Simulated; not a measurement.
The gradient vanishes at this geometry of MoH4.

```xyz
5

Mo     0.0001    -0.0001    -0.0001
H     -0.0120     0.0113     1.6891
H      1.5966    -0.0003    -0.5519
H     -0.7954     1.3737    -0.5775
H     -0.7893    -1.3847    -0.5597
```
Charge 0, spin multiplicity 3.

Problem. Minimum or saddle, according to CAM-B3LYP/def2-TZVP with def2 ECPs, unrestricted?

Solution. Minimum. Vibrational wavenumbers (cm⁻¹): 545, 545, 546, 713, 713, 1930 (the lowest ones). No other multiplicity that converged ends lower. At this point <S²> = 2.02. Spin–orbit coupling is left out, which matters for heavy atoms.
